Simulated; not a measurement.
Coupled-cluster diagnostics for (H2Al-mu-OMe)2 (C2H10Al2O2).

Geometry of the singlet (PBE-D4/def2-SVP):

```xyz
16

Al    0.0875    0.5111   -1.3380
H     1.1569   -0.1285   -2.3440
H    -0.8867    1.7030   -1.7794
O     0.7322    0.8957    0.3895
C     1.1358    2.1644    0.9031
Al   -0.0889   -0.5100    1.3369
H    -1.1592    0.1313    2.3409
H     0.8851   -1.7021    1.7784
O    -0.7325   -0.8953   -0.3908
C    -1.1348   -2.1656   -0.9014
H     0.8614    2.9711    0.1916
H     2.2341    2.1851    1.0630
H     0.6268    2.3683    1.8688
H    -2.2415   -2.2233   -0.9668
H    -0.7703   -2.9790   -0.2392
H    -0.7059   -2.3261   -1.9128
```

Correlated methods freeze 14 core orbitals.

(1) Estimate the CCSD(T) correlation energy, the shares of MP2 and (T), T1 and the reference's ⟨S²⟩ for: charge 0, singlet, own geometry in def2-SVP; charge 1, doublet, vertical in def2-SVP; and the rough time on 4 threads of AMD EPYC 9R45 on a shared host.

Answers

(1) 
```
                          state     basis  correlation (eV)  MP2 share (%)  (T) share (%)     T1  ⟨S²⟩ (pure)  wall time   remarks
charge 0, singlet, own geometry  def2-SVP           -24.250           89.8            2.3  0.010  0.00 (0.00)      5.5 s         –
    charge 1, doublet, vertical  def2-SVP           -24.032           88.8            2.8  0.060  0.83 (0.75)       27 s  large T1
```
Customary marks for T1 are 0.02 (closed shells), 0.045 (open shells) and about 0.05 (3d metals). T1 exceeds 0.02 in 1 of 2 rows and 0.045 in 1; the higher it lies, the less the single-reference result can be trusted.
